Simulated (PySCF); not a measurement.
29Si chemical shifts

[PySCF 2.14: GIAO PBE0/pcSseg-1 shieldings; geometry: GFN2-xTB; a single conformation; no solvent model; fast rotation and ring inversion assumed for equivalent nuclei; relativity neglected]

Shieldings were converted by a linear fit to measured shifts: 29Si: δ = 279.94 − 0.822σ (rms 8.9 ppm, 72 shifts, 25.8 ppm with the 6 outliers that the fit left out vs TMS, solution or neat liquid). Occasional misses reach two or three times the rms, and more in compound classes unlike the fitted ones.

Q: Give the 29Si shifts of `C[SiH2]CCC(=O)C[SiH3]`, `C=C(C=O)[Si@@H](O)[SiH2]NC`, `CCOCO[Si@@H]([SiH3])C#N`, `CC(C)OC1[SiH2]C[SiH2]1`, `[SiH3]CC1=C[SiH2][C@H]2C[C@@H]1C2`, `C=C[SiH2][C@@H](C)C1=C[SiH2]C1`, `Cc1ncnnc1O[SiH3]`, `C=C[C@H]1[SiH2]C=C1CC[SiH3]`, `COC[SiH2][SiH2]C1CC1`.

A: 
```
                                                            compound                                            environment  δ (ppm)
           [CH3:1][SiH2:2][CH2:3][CH2:4][C:5](=[O:6])[CH2:7][SiH3:8]                        Si2: silicon bonded to 2 C, 2 H    -43.0
           [CH3:1][SiH2:2][CH2:3][CH2:4][C:5](=[O:6])[CH2:7][SiH3:8]                          Si8: silicon bonded to C, 3 H    -74.6
   [CH2:1]=[C:2]([CH:3]=[O:4])[Si@@H:5]([OH:6])[SiH2:7][NH:8][CH3:9]                     Si5: silicon bonded to C, O, Si, H    -17.8
   [CH2:1]=[C:2]([CH:3]=[O:4])[Si@@H:5]([OH:6])[SiH2:7][NH:8][CH3:9]                      Si7: silicon bonded to N, Si, 2 H    -52.2
       [CH3:1][CH2:2][O:3][CH2:4][O:5][Si@@H:6]([SiH3:7])[C:8]#[N:9]                     Si6: silicon bonded to C, O, Si, H    -43.0
       [CH3:1][CH2:2][O:3][CH2:4][O:5][Si@@H:6]([SiH3:7])[C:8]#[N:9]                         Si7: silicon bonded to Si, 3 H   -101.1
                                              CC(C)OC1[SiH2]C[SiH2]1  silicon bonded to 2 C, 2 H, in a 4-membered ring (×2)    -31.0
[SiH3:1][CH2:2][C:3]1=[CH:4][SiH2:5][C@H:6]2[CH2:7][C@@H:8]1[CH2:9]2  Si5: silicon bonded to 2 C, 2 H, in a 6-membered ring    -44.7
[SiH3:1][CH2:2][C:3]1=[CH:4][SiH2:5][C@H:6]2[CH2:7][C@@H:8]1[CH2:9]2                          Si1: silicon bonded to C, 3 H    -63.0
[CH2:1]=[CH:2][SiH2:3][C@@H:4]([CH3:5])[C:6]1=[CH:7][SiH2:8][CH2:9]1                        Si3: silicon bonded to 2 C, 2 H    -42.8
[CH2:1]=[CH:2][SiH2:3][C@@H:4]([CH3:5])[C:6]1=[CH:7][SiH2:8][CH2:9]1  Si8: silicon bonded to 2 C, 2 H, in a 4-membered ring    -51.9
                                                    Cc1ncnnc1O[SiH3]                               silicon bonded to O, 3 H    -37.9
   [CH2:1]=[CH:2][C@H:3]1[SiH2:4][CH:5]=[C:6]1[CH2:7][CH2:8][SiH3:9]  Si4: silicon bonded to 2 C, 2 H, in a 4-membered ring    -45.8
   [CH2:1]=[CH:2][C@H:3]1[SiH2:4][CH:5]=[C:6]1[CH2:7][CH2:8][SiH3:9]                          Si9: silicon bonded to C, 3 H    -64.2
           [CH3:1][O:2][CH2:3][SiH2:4][SiH2:5][CH:6]1[CH2:7][CH2:8]1                      Si5: silicon bonded to C, Si, 2 H    -58.1
           [CH3:1][O:2][CH2:3][SiH2:4][SiH2:5][CH:6]1[CH2:7][CH2:8]1                      Si4: silicon bonded to C, Si, 2 H    -68.4
```

Timing: 9 timed runs behind this (PBE0/pcSseg-1 NMR shielding; inputs of 16 to 23 atoms) took 54 s to 3.3 min of wall time each (median 96 s), on one thread of various AMD EPYC, Arm Neoverse and Intel Xeon processors. The hosts were shared with other jobs.
